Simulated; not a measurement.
Isoelectronic series with 53 electrons, all held in the configuration [Kr] 4d10 5s2 5p5, which need not be the ground one along the series. Calculated with a radial shooting solver on a logarithmic mesh with Libxc functionals: scalar-relativistic Kohn-Sham, r2SCAN, spin-polarised, spherical densities, finite nucleus; open shells are filled with parallel spins first (spin-orbit coupling, left out, can overturn this in heavy ions); meta-GGA in the generalised Kohn-Sham scheme; Fermi nuclear charge, rms radius of each element as measured or else 0.836 A^(1/3) + 0.57 fm. Total energies (hartree) and orbital eigenvalues (hartree):

| ion | E (hartree) | 5p down | 5p up | 5s down | 5s up |
|---|---|---|---|---|---|
| I | -7117.11998 | -0.25472 | -0.28426 | -0.64463 | -0.67577 |
| Ba3+ | -8134.3709 | -1.54298 | -1.58353 | -2.13374 | -2.17500 |
| Pr6+ | -9229.9177 | -3.33393 | -3.38368 | -4.13667 | -4.18689 |
| Sm9+ | -10404.9710 | -5.56453 | -5.62278 | -6.59545 | -6.65410 |
| Tb12+ | -11661.1465 | -8.21204 | -8.27844 | -9.49235 | -9.55911 |
| Er15+ | -13000.0917 | -11.26604 | -11.34042 | -12.82175 | -12.89645 |
| Lu18+ | -14423.8845 | -14.72161 | -14.80385 | -16.58403 | -16.66655 |
| W21+ | -15934.8254 | -18.57679 | -18.66684 | -20.78314 | -20.87338 |
| Ir24+ | -17535.3201 | -22.83150 | -22.92935 | -25.42545 | -25.52334 |
| Hg27+ | -19228.1458 | -27.48692 | -27.59258 | -30.51958 | -30.62506 |
| Bi30+ | -21016.4360 | -32.54514 | -32.65866 | -36.07617 | -36.18918 |
| Rn33+ | -22903.3776 | -38.00904 | -38.13046 | -42.10743 | -42.22790 |
| Ac36+ | -24893.6021 | -43.88197 | -44.01138 | -48.62924 | -48.75710 |
| U39+ | -26990.2714 | -50.16806 | -50.30555 | -55.65664 | -55.79178 |
| Am42+ | -29199.5506 | -56.87163 | -57.01731 | -63.21132 | -63.35360 |
| Cf45+ | -31527.4408 | -63.99756 | -64.15158 | -71.31680 | -71.46604 |
| Md48+ | -33978.9251 | -71.55134 | -71.71384 | -79.99633 | -80.15231 |
| Rf51+ | -36561.8244 | -79.53866 | -79.70985 | -89.28073 | -89.44315 |

Run times: 18 timed runs behind this took 0.18 to 0.2 s of wall time each (median 0.19 s), on one thread (processor not recorded).
